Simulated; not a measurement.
Isolated molecules relaxed with PBE0-D4/def2-TZVP; ΔE leaves out vibrations. CBS: MP2 limit from def2 TZ/QZ plus the TZ coupled-cluster correction, frozen cores. DFT in def2-TZVPP. Elements past krypton have def2 core potentials. For Ta outer-core shells are correlated without core-valence functions, which leaves a few kJ/mol of doubt a bond. One conformer a species, not always the lowest.

Consider the substitution at a C–O bond: `C[O][Al]([Cl])[Cl]` + `[NH]=[Ta]([F])([F])[F]` → `C[N]=[Ta]([F])([F])[F]` + `[OH][Al]([Cl])[Cl]`.

CCSD(T)/CBS gives -46.7 kJ/mol.

(1) Another level gave -47.1 kJ/mol. Which?
A. HF/def2-TZVPP
B. PBE0-D4/def2-TZVPP
C. MP2/def2-TZVPP
D. ωB97M-V/def2-TZVPP

Largest T1 diagnostic among the species: 0.019.

## Answers

(1) B. PBE0-D4 -47.1, ωB97M-V -40.9, HF/def2-TZVPP -33.4, MP2/def2-TZVPP -56.5 kJ/mol.

From BLYP to BHLYP (50 % exact exchange), in def2-TZVPP and without D4, ΔE moves by +3.2 kJ/mol. At CCSD(T), def2-SVP lies +4.4 kJ/mol from the extrapolated value and def2-TZVPP +0.5 kJ/mol. In def2-TZVPP, CCSD(T) changes the Hartree–Fock value by −12.7 kJ/mol (the triples alone add −1.9 kJ/mol) and MP2 changes it by −23.1 kJ/mol.

CCSD(T)/CBS has its own doubt, a few kJ/mol and more with outer-core shells, so smaller differences from it don't rank the levels.

Wall-clock times of runs on species here (5 to 9 atoms): PBE0-D4/def2-TZVPP single point (4 runs), 1.7 to 3.7 s each; B97M-V/def2-TZVPP single point (4 runs), 4.5 to 12 s each; PBE0-D4/def2-TZVP relaxation (4 runs), 10 to 25 s each; CCSD(T)/def2-TZVPP single point (4 runs), 20 s to 9.2 min each. They ran on 4 threads of Arm Neoverse V1 (where recorded). Some hosts were shared, so the times are rough. The program was a development build.
